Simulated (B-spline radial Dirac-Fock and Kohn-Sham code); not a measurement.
# Mt: eigenvalues, ΔSCF and the reference

System: atomic meitnerium in the configuration [Rn] 5f14 6d8 7s1 (an excited configuration).

The density-functional columns are spherical, spin-unpolarised Dirac-Kohn-Sham results without Breit or QED terms: −ε is minus the orbital energy of the initial state and ΔSCF the difference of two total energies. The reference in the last column comes from relaxed Dirac-Fock hole states (ΔSCF) with Breit and QED corrections and a finite nucleus. All numbers are from a B-spline atomic structure program, in eV; a selection of levels is shown. The Kohn-Sham columns are given as differences from the reference. For the 1s level of heavy atoms much of the gap between ΔSCF and the reference is the Breit and QED part, -1365.3 eV here; for other levels the error of the functional can be larger.

```
level  LDA −ε − DF  LDA ΔSCF − DF  Dirac-Fock
    K       +344.2        +1395.1    177310.5
   L1       -168.6          +37.4     35780.1
   L2        -46.1         +235.7     34713.9
   L3       -156.8          +29.1     25538.9
   M1       -135.6          -75.7      9594.7
   M2        -98.8          -32.0      9096.5
   M3       -110.0          -58.6      6877.3
   M4        -82.9          -19.4      6120.2
   M5        -88.6          -29.6      5731.3
   N1        -83.3          -59.0      2734.3
   N2        -68.7          -43.9      2495.6
   N3        -67.5          -46.9      1866.0
   N4        -50.8          -29.5      1497.7
   N5        -50.4          -30.0      1392.9
   N6        -27.9           -5.4       907.6
   N7        -28.6           -6.6       877.9
   O1        -35.3          -23.8       697.9
   O2        -28.5          -17.2       592.5
   O3        -31.9          -22.1       419.5
   O6         -6.0           +1.9       56.69
   O7         -6.1           +1.7       51.85
   P2         -7.8           -1.6       84.06
   P3         -7.2           -1.8       50.00
 P4,5         -2.2           +2.2        7.62
   Q1         -1.7           +1.9        9.66
```

Values without a named source are computed, but for edge energies of neutral atoms, which are taken from tables.
